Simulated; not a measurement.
Cu(IH)(CF3) (C4H4CuF3N2), relaxed as a singlet with RKS PBE-D4/def2-SVP, starting from the GFN2-xTB geometry. Force threshold 0.02 eV/Å.

The relaxation made no stability test and no search for a lower SCF solution. No other spin state of charge 0 was run.

Start:

Cartesian coordinates in Å:
```
C 0.1314 0.2633 -0.3891
C 0.7866 1.9576 -1.7080
C 0.6546 0.8592 -2.4887
C -0.9555 -1.8700 2.7838
Cu -0.4085 -0.7849 1.1739
F -2.2950 -1.8070 3.1363
F -0.3241 -1.5496 3.9770
F -0.7388 -3.2378 2.6970
N 0.4627 1.5687 -0.4378
N 0.2559 -0.1552 -1.6640
H 0.4684 2.1729 0.3686
H 1.0771 2.9574 -1.9513
H 0.8095 0.7270 -3.5386
H 0.0756 -1.1018 -1.9593
```

(1) Estimate the energy that the relaxation releases and the steps that it takes.

(2) Does the start keep its bonding?

(3) Predict the relaxed structure.

## Answers

(1) 16.9 kJ/mol, in 6 steps; 11 s on 4 threads of Arm Neoverse V2 on a shared host. No frequencies were taken in this run, so the end may be a saddle point.

(2) By distances, no bond broke or formed. The bond that changes most is C1–Cu5, from 1.96 to 1.89 Å (atoms count from 1).

(3) 
```xyz
14

C     0.110    0.223   -0.329
C     0.780    1.951   -1.683
C     0.647    0.839   -2.474
C    -0.939   -1.839    2.738
Cu   -0.408   -0.788    1.178
F    -2.282   -1.748    3.054
F    -0.287   -1.487    3.905
F    -0.707   -3.196    2.610
N     0.450    1.545   -0.399
N     0.243   -0.182   -1.628
H     0.452    2.148    0.424
H     1.078    2.974   -1.930
H     0.806    0.701   -3.547
H     0.057   -1.143   -1.917
```
Bond lengths: 4 × C–N 1.37 to 1.39 Å; 3 × C–F 1.38 Å; 2 × C–Cu 1.89 to 1.95 Å; 1 × C–C 1.37 Å; 2 × H–N 1.02 Å; 2 × C–H 1.09 Å.
